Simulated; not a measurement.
Task: Th+, configuration [Rn] 5f1 6d1 7s1 (not the ground configuration). Calculated with a radial shooting solver on a logarithmic mesh with Libxc functionals: scalar-relativistic Kohn-Sham, PBE, spin-unpolarised, spherical densities, finite nucleus; Fermi nuclear charge, rms radius 5.7848 fm. Some entries of the table are withheld. Estimate them.

orbital,occ.,eigenvalue (hartree),<1/r> (bohr^-1),<r^2> (bohr^2)
1s,2,-4039.193,117.9,0.0002786
2s,2,-749.1536,27.78,0.004174
2p,6,-627.4067,23.49,0.003689
3s,2,-187.8122,10.26,0.02673
3p,6,-153.7968,9.045,0.02843
3d,10,-123.1728,8.413,0.02364
4s,2,-47.25959,4.468,(1)
4p,6,-36.13121,3.953,0.1442
4d,10,-24.55462,3.570,0.1581
4f,14,(2),3.221,0.1610
5s,2,-10.45091,1.993,0.5443
5p,6,-7.06318,1.722,0.6926
5d,10,-3.40963,1.415,0.9875
6s,2,-1.80430,(3),2.691
6p,6,-1.00184,0.6746,4.095
7s,1,-0.32782,0.3206,17.12
6d,1,-0.28278,0.4127,11.05
5f,1,-0.25857,(4),3.740

Result: 
(1) 4s <r^2> (bohr^2): 0.1242
(2) 4f eigenvalue (hartree): -12.15943
(3) 6s <1/r> (bohr^-1): 0.8451
(4) 5f <1/r> (bohr^-1): 0.7987

The run behind this took 0.2 s of wall time on one thread (processor not recorded).
